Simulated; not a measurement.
All-electron atom: Sb3+ in [Kr] 4d8 5s2 5d2 (not the ground configuration).

Method: Dirac Kohn-Sham, PBE, spin-unpolarised, spherical densities, point nucleus; open shells fill j = l - 1/2 first; computed with a radial shooting solver on a logarithmic mesh with Libxc functionals.

Energy parts (eV):
total: -176270.952
kinetic: 186033.285
electron-nucleus: -425689.084
Hartree: 67972.652
exchange-correlation: -4587.805

Orbitals (lengths in bohr, moments of r in powers of bohr):
orbital  occ.  eigenvalue (eV)   <1/r>  small-component weight
1s1/2       2        -30339.02   54.33                3.52e-02
2s1/2       2        -4661.290   12.63                7.47e-03
2p1/2       2        -4364.168   12.61                7.49e-03
2p3/2       4        -4112.351   11.70                7.14e-03
3s1/2       2        -956.5453   4.478                2.18e-03
3p1/2       2        -835.1687   4.387                2.12e-03
3p3/2       4        -788.6545   4.166                2.03e-03
3d3/2       4        -574.5185   4.015                1.91e-03
3d5/2       6        -564.8457   3.958                1.88e-03
4s1/2       2        -198.9599   1.790                6.13e-04
4p1/2       2        -157.4334   1.682                5.55e-04
4p3/2       4        -148.5222   1.613                5.27e-04
4d3/2       4         -81.8918   1.372                4.00e-04
4d5/2       4         -80.5032   1.355                3.93e-04
4f5/2       0         -17.1372  0.6513                1.04e-04
4f7/2       0         -17.0914  0.6479                1.03e-04
5s1/2       2         -47.6596  0.7014                1.34e-04
5p1/2       0         -36.9308  0.6197                1.08e-04
5p3/2       0         -35.5884  0.5990                1.02e-04
5d3/2       2         -20.9889  0.4484                6.24e-05
5d5/2       0         -20.8284  0.4450                6.17e-05
6s1/2       0         -18.5225  0.3364                4.28e-05

The highest occupied level is 5d3/2 at -20.989 eV. The configuration is held as typed, so some empty levels lie below it. Summed over all electrons, <r^2> = 43.57 bohr^2, which gives a Langevin (diamagnetic) susceptibility term of -34.5 x 10^-6 cm^3/mol.

The calculation behind this took 0.19 s (wall time) on one thread (processor not recorded).
